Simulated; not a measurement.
Ideal-gas functions of BBrH3N, SMILES `NBBr` at 400 K and 1 bar, from a frequency run at PBE0-D4/def2-TZVP.

Molar mass 107.75 g/mol, point group Cs (symmetry number 1), electronic degeneracy 1, moments of inertia 10.218, 133.522, 143.74 u Å². Harmonic wavenumbers (cm⁻¹, unscaled): 305, 551, 601, 605, 880, 908, 1128, 1355, 1628, 2676, 3613, 3715.

Use S(trans) = R[1.5 ln M + 2.5 ln T − 1.1517]; rotational temperatures θ = 24.2544 K / I; S(rot) = R[ln(√π/σ · √(T³/θAθBθC)) + 1.5]; for each mode x = 1.438777 ν̃/T, S = R[x/(eˣ − 1) − ln(1 − e⁻ˣ)] and H = RT x/(eˣ − 1); 1 cm⁻¹ = 0.0119627 kJ/mol; R = 8.31446 J/(mol·K).

Question: By hand: the entropy, in J/(mol·K).

Answer: Translation 173.3. Rotation: θ = 2.3737, 0.1817, 0.1687 K, giving 102.8. Vibration, mode by mode: 7.95, 3.87, 3.36, 3.32, 1.52, 1.40, 0.74, 0.38, 0.16, 0.01, 0.00, 0.00, in all 22.7. Electronic 0.0. Sum 298.8 J/(mol·K).

Question: By hand: H − E and G − E in kJ/mol, counted from the electronic energy.

Answer: Zero-point energy ½ × 17965 × 0.0119627 = 107.5; thermal vibration 6.1; translation, rotation and pV give 4 RT = 13.3. H − E = 126.9 kJ/mol, and G − E = 126.9 − 400 × 298.8/1000 = 7.4 kJ/mol.

Vibration gives 8 % of the entropy. The sum counts one conformer and one mirror image; others add a mixing term.

Wall-clock times of runs on this molecule (6 atoms): PBE0-D4/def2-TZVP relaxation, 11 s; PBE0-D4/def2-TZVP vibrational analysis, 47 s. They ran on 2 threads (processor not recorded). The program was a development build.
